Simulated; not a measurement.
Species: the cerium ion Ce+. Configuration: [Kr] 4d10 4f1 5s1.75 5p6 5d2 6d0.25 (fractional occupations, a model configuration). All-electron calculation, Dirac Kohn-Sham, PBE, spin-unpolarised, spherical densities, finite nucleus; open shells fill j = l - 1/2 first; Fermi nuclear charge, rms radius 4.8771 fm. Program: a radial shooting solver on a logarithmic mesh with Libxc functionals.

Unscreened Slater integrals over Kohn-Sham orbitals (hartree). Large and small components are both included. Empty in this configuration: 4f7/2.

| integral | value |
|---|---|
| F0(6d3/2,6d3/2) | 0.10324 |
| F2(6d3/2,6d3/2) | 0.056214 |
| F0(6d3/2,5d3/2) | 0.13264 |
| F2(6d3/2,5d3/2) | 0.026802 |
| G0(6d3/2,5d3/2) | 0.0074364 |
| G2(6d3/2,5d3/2) | 0.0089393 |
| F0(6d3/2,4f5/2) | 0.14025 |
| F2(6d3/2,4f5/2) | 0.011944 |
| G1(6d3/2,4f5/2) | 0.0046237 |
| G3(6d3/2,4f5/2) | 0.0039671 |
| F0(6d3/2,5p3/2) | 0.13719 |
| F2(6d3/2,5p3/2) | 0.019659 |
| G1(6d3/2,5p3/2) | 0.013977 |
| G3(6d3/2,5p3/2) | 0.0092209 |
| F0(6d3/2,4f7/2) | 0.14020 |
| F2(6d3/2,4f7/2) | 0.012068 |
| G3(6d3/2,4f7/2) | 0.0040190 |
| G5(6d3/2,4f7/2) | 0.0031116 |
| F0(5d3/2,5d3/2) | 0.33531 |
| F2(5d3/2,5d3/2) | 0.17186 |
| F0(5d3/2,4f5/2) | 0.42732 |
| F2(5d3/2,4f5/2) | 0.11765 |
| G1(5d3/2,4f5/2) | 0.068128 |
| G3(5d3/2,4f5/2) | 0.051268 |
| F0(5d3/2,5p3/2) | 0.39398 |
| F2(5d3/2,5p3/2) | 0.18631 |
| G1(5d3/2,5p3/2) | 0.21646 |
| G3(5d3/2,5p3/2) | 0.13313 |
| F0(5d3/2,4f7/2) | 0.42672 |
| F2(5d3/2,4f7/2) | 0.11858 |
| G3(5d3/2,4f7/2) | 0.052207 |
| G5(5d3/2,4f7/2) | 0.038817 |
| F0(4f5/2,4f5/2) | 0.85963 |
| F2(4f5/2,4f5/2) | 0.39769 |
| F4(4f5/2,4f5/2) | 0.24740 |
| F0(4f5/2,5p3/2) | 0.59124 |
| F2(4f5/2,5p3/2) | 0.21959 |
| G2(4f5/2,5p3/2) | 0.12814 |
| G4(4f5/2,5p3/2) | 0.096492 |
| F0(4f5/2,4f7/2) | 0.85531 |
| F2(4f5/2,4f7/2) | 0.39548 |
| F4(4f5/2,4f7/2) | 0.24597 |
| G2(4f5/2,4f7/2) | 0.39493 |
| G4(4f5/2,4f7/2) | 0.24565 |
| G6(4f5/2,4f7/2) | 0.17613 |
| F0(5p3/2,5p3/2) | 0.50450 |
| F2(5p3/2,5p3/2) | 0.27195 |
| F0(5p3/2,4f7/2) | 0.58981 |
| F2(5p3/2,4f7/2) | 0.22040 |
| G2(5p3/2,4f7/2) | 0.12982 |
| G4(5p3/2,4f7/2) | 0.097546 |
| F0(4f7/2,4f7/2) | 0.85104 |
| F2(4f7/2,4f7/2) | 0.39331 |
| F4(4f7/2,4f7/2) | 0.24459 |
| F6(4f7/2,4f7/2) | 0.17535 |

The calculation behind this took 0.18 s of wall time on one thread (processor not recorded).
